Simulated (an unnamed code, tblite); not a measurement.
Species of one formula, C$_{15}$H$_{15}$Cl$_{3}$CrN$_{3}$ (quartet), each relaxed with PBE-D4/def2-SVP in the unnamed code.

The xTB rows come from tblite. HSE06 is defined as in plane-wave codes, on full-range PBE exchange. Single mean-field runs in def2-SVP, def2-TZVP are fitted with def2-universal-jkfit.

Run but left out: HF/STO-3G, HF/def2-SVP, MP2/def2-SVP (A: ⟨S²⟩ 5.20 to 6.68, where a pure state has 3.75).

Other spin states weren't relaxed.

A: fac-CrCl3(py)3 (C15H15Cl3CrN3)

```xyz
37

C    -0.604    0.661    1.466
C    -0.921    1.253    2.694
C    -2.241    1.170    3.158
C    -3.190    0.499    2.373
C    -2.795   -0.067    1.155
C     1.138    0.998   -2.341
C     1.785    2.193   -2.681
C     1.207    3.411   -2.301
C    -0.012    3.381   -1.609
C    -0.593    2.145   -1.306
C     0.512   -2.253    1.082
C     1.546   -2.889    1.775
C     2.777   -3.085    1.134
C     2.911   -2.655   -0.192
C     1.825   -2.027   -0.816
Cl   -0.311   -1.733   -3.151
Cl   -2.203   -2.731   -0.480
Cl   -2.916    0.140   -2.014
Cr   -1.053   -0.882   -1.171
N    -1.519    0.016    0.712
N    -0.018    0.968   -1.645
N     0.654   -1.801   -0.185
H     0.419    0.701    1.062
H    -0.139    1.768    3.270
H    -2.527    1.623    4.120
H    -4.237    0.407    2.695
H    -3.486   -0.607    0.491
H     1.509    0.023   -2.685
H     2.723    2.156   -3.253
H     1.686    4.368   -2.558
H    -0.527    4.307   -1.314
H    -1.577    2.072   -0.823
H    -0.489   -2.138    1.521
H     1.372   -3.239    2.803
H     3.609   -3.586    1.652
H     3.840   -2.816   -0.758
H     1.846   -1.752   -1.881
```

B: mer-CrCl3(py)3 (C₁₅H₁₅Cl₃CrN₃)

Cartesian coordinates in Å:
```
C -1.392 1.483 -0.658
C -1.978 2.188 -1.715
C -1.528 1.954 -3.022
C -0.514 1.007 -3.221
C 0.003 0.321 -2.115
C -2.413 -1.588 0.553
C -3.702 -1.959 0.952
C -4.081 -1.764 2.287
C -3.150 -1.209 3.176
C -1.881 -0.856 2.703
C 2.652 1.290 -0.108
C 3.940 1.659 -0.511
C 4.929 0.670 -0.608
C 4.591 -0.652 -0.290
C 3.280 -0.947 0.098
Cl 0.483 -2.380 -0.597
Cl 0.242 1.465 2.020
Cl 1.275 -1.661 2.563
Cr 0.407 -0.521 0.808
N -0.425 0.560 -0.855
N -1.527 -1.041 1.412
N 2.330 0.012 0.182
H -1.658 1.669 0.394
H -2.773 2.919 -1.504
H -1.961 2.501 -3.873
H -0.124 0.785 -4.225
H 0.754 -0.477 -2.215
H -2.042 -1.759 -0.469
H -4.389 -2.403 0.218
H -5.087 -2.048 2.633
H -3.394 -1.048 4.236
H -1.108 -0.415 3.348
H 1.847 2.027 0.032
H 4.157 2.713 -0.735
H 5.953 0.929 -0.919
H 5.333 -1.462 -0.337
H 2.950 -1.963 0.357
```

**Question.** Estimate their order by electronic energy at PBE0-D4/def2-TZVP, counted from the lowest.

**Answer.** B (0.0) < A (56.1), in kJ/mol.

**Question.** Do the other levels pick the same lowest one?

**Answer.** All that were run do. Energies above each level's lowest (kJ/mol):

```tsv
level	A	B
GFN1-xTB	35.7	0.0
GFN2-xTB	20.4	0.0
PBE-D4/def2-SVP	55.1	0.0
PBE-D4/def2-TZVP	49.8	0.0
r2SCAN-D4/def2-TZVP	53.2	0.0
PBE0-D4/def2-SVP	62.4	0.0
PBE0-D4/def2-TZVP	56.1	0.0
HSE06-D4/def2-TZVP	56.1	0.0
```
Point groups (tolerance 0.1 Å): A not assigned, B not assigned. A and B have the same bonds, so they are conformers or stereoisomers.

Timing: timed runs behind this (inputs of 37 atoms), on AMD EPYC 7R13. Among them: PBE-D4/def2-SVP single point in the unnamed code (2 runs), 5.5 to 6 s each on one NVIDIA H100 GPU, with 4 threads; PBE0-D4/def2-SVP single point in the unnamed code (2 runs), 4.9 to 7 s each on one NVIDIA H100 GPU, with 4 threads; r2SCAN-D4/def2-TZVP single point in the unnamed code (2 runs), 10 s each on one NVIDIA H100 GPU, with 4 threads; PBE0-D4/def2-TZVP single point in the unnamed code (2 runs), 11 s each on one NVIDIA H100 GPU, with 4 threads; PBE-D4/def2-TZVP single point in the unnamed code (2 runs), 11 s each on one NVIDIA H100 GPU, with 4 threads. The times give a sense of scale, and aren't a controlled comparison. The hosts and some GPUs were shared with other jobs. The unnamed code was a development build.
